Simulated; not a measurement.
A set of 12 reactions (hydrogenolysis), with CCSD(T)/CBS values in kJ/mol:

```tsv
reaction	ΔE
`[GeH3][GeH2][GeH2][GeH2][GeH3]` + H₂ → `[GeH3][GeH2][GeH2][GeH3]` + GeH₄	22.8
`C#C[C]([SiH3])([InH2])O[SiH3]` + H₂ → `[SiH3]O[CH]([SiH3])[InH2]` + `C#C`	-22.9
`C/N=C(/O)C=O` + H₂ → `C/N=C/O` + `C=O`	-37.9
`O[CH2][In]([F])[SiH3]` + H₂ → `[F][InH][SiH3]` + CH₃OH	-50.5
`O[CH2][In]([F])[SiH3]` + H₂ → `[CH3][In]([F])[SiH3]` + H₂O	-145.8
`C[SiH2][Al]([F])[Cl]` + H₂ → `[F][Al]([SiH3])[Cl]` + CH₄	-29.9
`N=C(N)[SiH2]N` + H₂ → `N=C[SiH2]N` + NH₃	-19.4
`CCCCCCCCCCS` + H₂ → `CCCCCC` + `CCCCS`	-59.7
`CB(Cl)OC(C)=O` + H₂ → `CBOC(C)=O` + HCl	70.5
`C[O][Al]([CH3])[F]` + H₂ → `C[O][AlH][F]` + CH₄	-19.9
`O[SiH2]S[SiH2]F` + H₂ → `F[SiH3]` + `O[SiH2]S`	52.5
`[CH3][Al]([OH])[SiH2]F` + H₂ → `[CH3][AlH][SiH2]F` + H₂O	126.3
```

Computed with an electronic-structure code on PBE0-D4/def2-TZVP structures; ΔE is electronic, products minus reactants. CBS: MP2 limit from def2 TZ/QZ plus the TZ coupled-cluster correction, frozen cores. This one scheme is used for every species. Double bonds are as drawn, so ΔE can hold a change between cis and trans. Functionals use def2-TZVPP. B3LYP here is the variant with VWN-RPA as its local correlation; programs differ in this. def2 core potentials past Kr. For Ge, In outer-core shells are correlated without core-valence functions, which leaves a few kJ/mol of doubt a bond. Scalar relativity is left out up to krypton. One conformer a species, not always the lowest.

Q: Give the mean, mean absolute and largest difference (level minus CCSD(T)/CBS, kJ/mol) for: PBE-D4, r2SCAN-D4, B3LYP-D4, PBE, r2SCAN, PBE0, HF/def2-TZVPP, MP2/def2-TZVPP, SCS-MP2/def2-TZVPP, CCSD/def2-TZVPP, CCSD(T)/def2-TZVPP, HF/def2-QZVPP, MP2/def2-QZVPP, SCS-MP2/def2-QZVPP. (Estimate.)

A: the program gave:
```json
{"level": "PBE-D4", "mean": "7.5", "mean absolute": "8.1", "largest": "22.1"}
{"level": "r2SCAN-D4", "mean": "6.3", "mean absolute": "7.3", "largest": "20.1"}
{"level": "B3LYP-D4", "mean": "1.8", "mean absolute": "4.6", "largest": "13.7"}
{"level": "PBE", "mean": "1.3", "mean absolute": "5.9", "largest": "16.8"}
{"level": "r2SCAN", "mean": "4.4", "mean absolute": "6.6", "largest": "18.5"}
{"level": "PBE0", "mean": "-3.7", "mean absolute": "6.3", "largest": "-11.2"}
{"level": "HF/def2-TZVPP", "mean": "-24.9", "mean absolute": "24.9", "largest": "-38.4"}
{"level": "MP2/def2-TZVPP", "mean": "4.7", "mean absolute": "5.1", "largest": "11.5"}
{"level": "SCS-MP2/def2-TZVPP", "mean": "-1.8", "mean absolute": "2.9", "largest": "-6.3"}
{"level": "CCSD/def2-TZVPP", "mean": "-7.1", "mean absolute": "7.1", "largest": "-12.0"}
{"level": "CCSD(T)/def2-TZVPP", "mean": "-1.7", "mean absolute": "2.2", "largest": "-5.9"}
{"level": "HF/def2-QZVPP", "mean": "-25.3", "mean absolute": "25.3", "largest": "-39.6"}
{"level": "MP2/def2-QZVPP", "mean": "5.5", "mean absolute": "6.2", "largest": "12.1"}
{"level": "SCS-MP2/def2-QZVPP", "mean": "-1.1", "mean absolute": "2.1", "largest": "-4.8"}
```

The largest T1 diagnostic in the set is 0.016, for `[F][InH][SiH3]` (customary mark 0.02).

CCSD(T)/CBS is a level of theory with its own doubt, and the functionals carry their triple-zeta basis error, so these figures describe this set and don't rank the functionals.

Wall-clock times of runs on species here (2 to 33 atoms): PBE-D4/def2-TZVPP single point (34 runs), 0.1 to 24 s each on 2 to 11 threads, plus one NVIDIA H100 GPU for 7 of the runs; r2SCAN-D4/def2-TZVPP single point (34 runs), 0.2 to 13 s each on 2 to 11 threads, plus one NVIDIA H100 GPU for 7 of the runs; B3LYP-D4/def2-TZVPP single point (34 runs), 0.1 to 8.5 s each on 2 to 11 threads, plus one NVIDIA H100 GPU for 7 of the runs; MP2/def2-QZVPP single point (24 runs), 3.2 to 45 s each on 2 to 11 threads, plus one NVIDIA H100 GPU for 7 of the runs; PBE0-D4/def2-TZVP relaxation (34 runs), 0.15 to 98 s each on 2 to 11 threads, plus one NVIDIA H100 GPU for 7 of the runs; PBE0-D4/def2-TZVP vibrational analysis (26 runs), 0.15 s to 4.7 min each on 2 to 4 threads, plus one NVIDIA H100 GPU for 3 of the runs. They ran on various AMD EPYC, Arm Neoverse and Intel Xeon processors (where recorded). Some hosts and some GPUs were shared, so the times are rough. The program was a development build.
